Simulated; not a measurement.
Harmonic frequencies (cm⁻¹) at PBE0-D4/def2-TZVP from the program: 80, 130, 168, 222, 334, 343, 385, 416, 422, 500, 626, 691, 694, 709, 716, 743, 860, 891, 926, 933, 950, 974, 1580, 2188, 2197, 2202, 2207, 2216, 3609, 3706.

Each molecule was computed in one conformer, which needn't be the lowest.

Q: Which molecule is it?
A. `C/C(Cl)=C\O`
B. `[CH3][GaH][B]1CC1`
C. `N[SiH]1[SiH2]O[SiH2]1`
D. `BC[SiH2]S`

A: C.

Wall times of runs on species here: PBE0-D4/def2-TZVP vibrational analysis (4 runs), 2 to 4 min each. They ran on 2 to 4 threads of Arm Neoverse V1 or Intel Xeon Platinum 8259CL (where recorded). Some shared hosts; development build.
